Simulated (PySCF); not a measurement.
Species: NbCp2(CCH)2, C₁₄H₁₂Nb (doublet state).
Structure used (PBE0-D3(BJ)/def2-SVP), in Å, numbered top down from 1:
```xyz
27
C14H12Nb angstrom
Nb     0.017   -0.001    0.003
C     -1.738    0.302    1.563
C     -0.758    1.289    1.856
C      0.402    0.614    2.324
C      0.143   -0.774    2.313
C     -1.176   -0.977    1.832
H     -2.749    0.493    1.208
H     -0.868    2.367    1.748
H      1.341    1.084    2.603
H      0.848   -1.555    2.582
H     -1.666   -1.941    1.703
C     -1.804   -0.461   -1.511
C     -0.661   -1.112   -2.024
C      0.291   -0.111   -2.364
C     -0.286    1.160   -2.096
C     -1.571    0.945   -1.554
H     -2.705   -0.949   -1.143
H     -0.511   -2.186   -2.105
H      1.296   -0.289   -2.742
H      0.200    2.121   -2.238
H     -2.263    1.719   -1.225
C      1.722    1.278   -0.072
C      2.673    2.054   -0.131
H      3.521    2.713   -0.182
C      1.346   -1.668   -0.050
C      2.074   -2.656   -0.112
H      2.730   -3.506   -0.166
```

Method: PBE0-D3(BJ)/def2-SVP geometry optimisation, gas phase, def2 core potentials past Kr (PySCF 2.14.0).

Take the most abundant isotopes and a rigid rotor. The values belong to one conformer.

(1) What are A, B and C (cm⁻¹)?

(2) What kind of rotor is it?

(3) Is it planar, by Δ = Ic − Ia − Ib?

(4) Which lines would a microwave search look for?

Answers

(1) Ia = 703.39, Ib = 829.59, Ic = 888.07 u·Å²; 505379 MHz·u·Å²/I gives 718.5, 609.2 and 569.1 MHz, that is A = 0.02397, B = 0.02032, C = 0.01898 cm⁻¹.

(2) An asymmetric top; Ray's κ = -0.463.

(3) Not planar: Δ = Ic − Ia − Ib = -644.91 u·Å². For a rigid frame Δ = −2 Σ m c², so Σ m c² = 322.46 u·Å² lies off the ab plane: 46.41 from hydrogen and 276.04 from heavier atoms. The atom farthest from that plane is 3.15 Å away.

(4) The dipole components are |μa| = 0.03 D, |μb| = 3.81 D, |μc| = 0.02 D. The squared components, which scale the intensities, stand as 0.00 : 1.00 : 0.00 (a : b : c). Some lines, for components of 0.1 D or more:

```csv
type,branch,"J(Ka,Kc)",MHz,lower level (cm⁻¹)
b,Q,"3(2,1) ← 3(1,2)",317,0.244
b,Q,"4(2,2) ← 4(1,3)",325,0.403
b,Q,"2(2,0) ← 2(1,1)",337,0.124
b,Q,"5(2,3) ← 5(1,4)",373,0.601
b,Q,"2(2,1) ← 2(1,2)",448,0.120
b,Q,"3(2,2) ← 3(1,3)",514,0.236
b,Q,"5(3,2) ← 5(2,3)",519,0.614
b,Q,"4(3,1) ← 4(2,2)",568,0.414
b,Q,"3(3,0) ← 3(2,1)",610,0.255
b,Q,"3(3,1) ← 3(2,2)",652,0.253
b,Q,"5(2,4) ← 5(1,5)",710,0.582
b,Q,"5(3,3) ← 5(2,4)",714,0.606
b,Q,"5(5,0) ← 5(4,1)",1144,0.660
b,R,"1(1,1) ← 0(0,0)",1288,0.000
b,R,"2(2,1) ← 1(1,0)",2725,0.044
b,R,"2(2,0) ← 1(1,1)",2774,0.043
b,R,"3(1,3) ← 2(0,2)",3548,0.118
b,R,"4(1,4) ← 3(0,3)",4665,0.234
b,R,"5(3,2) ← 4(4,1)",5053,0.462
b,R,"5(1,4) ← 4(2,3)",5728,0.410
b,R,"5(0,5) ← 4(1,4)",5751,0.390
b,R,"5(1,5) ← 4(0,4)",5786,0.389
b,R,"5(2,3) ← 4(1,4)",6703,0.390
b,R,"5(4,1) ← 4(3,2)",6806,0.433
b,R,"5(5,1) ← 4(4,0)",7057,0.462
b,R,"5(5,0) ← 4(4,1)",7057,0.462
```

For this open shell read J as N, the rotation without spin; fine and hyperfine splittings come on top. Whether it is a minimum is left open (no frequencies). ⟨S²⟩ = 0.764 (exact for a doublet: 0.75). These are rigid-rotor constants of the computed structure; measured ground-state constants (B0) also hold zero-point vibration.

Timing: the PBE0-D3(BJ)/def2-SVP geometry optimisation behind this (27 atoms in its input) took 86 min (wall time) on one thread of Arm Neoverse V1, with a peak memory of 2.1 GiB. The host was shared with other jobs.
